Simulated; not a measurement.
The aim was a calculation of BFO, charge -1, doublet, geometry from GFN2-xTB (a state made from the parent by changing its charge; the spin is typed, not shown lowest) (a gas-phase anion, which may not be bound at this level) with BLYP/3-21G.

Input for the program:
Input:
```yaml
crystal:
  periodic: [false, false, false]
  atoms:
    - {symbol: F, position_ang: [-0.23340086, -0.26811209, -0.18352696]}
    - {symbol: B, position_ang: [0.20092821, -0.49119948, -0.30936392]}
    - {symbol: O, position_ang: [1.27710964, 0.02302140, 0.06949823]}
basis:
  gaussian:
    orbitals: 3-21G.json
hamiltonian:
  xc: blyp
total_charge: -1
magnetization: {spin_polarized: true, initial_magnetization: 1}
```
The basis file holds 3-21G in the JSON format of the Basis Set Exchange.

Output, abridged:

```
Functional definition: BLYP
298 factors; integrals over basis functions are off by at most 1.1e-4 eV
mean field evaluation 1: about -5241.2603 eV, gradient 4.5e1 eV
mean field evaluation 2: about -5214.8119 eV, gradient 8.8e1 eV
mean field evaluation 4: about -5246.7124 eV, gradient 2.4e0 eV
mean field evaluation 8: about -5246.7186 eV, gradient 4.4e-1 eV
mean field evaluation 16: about -5246.7193 eV, gradient 8.3e-5 eV
a density is far from that of the atoms, so the factors are made again for it
340 factors; integrals over basis functions are off by at most 2.1e-5 eV
mean field -5246.71919498 eV, -192.8133740615 hartree, gradient 1.3e-5 eV, S^2 0.750587; 0 other end points of the search recorded, 0 dependent functions left out
reference -5246.71938696 eV, -192.8133811167 hartree; 12, 11 occupied and 15, 16 virtual orbitals, 340 factors
Total energy: -5246.71938696 eV, -192.8133811167 hartree
```

Question: Diagnose this run.

Answer: Two atoms were placed far too close. The run ends without an error, but with the wrong result: -192.81338 Eh against -198.80849 Eh for the correct input (6.00 Eh). Mend: move them back to a bonding distance.
```diff
   atoms:
-    - {symbol: F, position_ang: [-0.23340086, -0.26811209, -0.18352696]}
+    - {symbol: F, position_ang: [-1.24683535, 0.25242514, 0.11009263]}
```
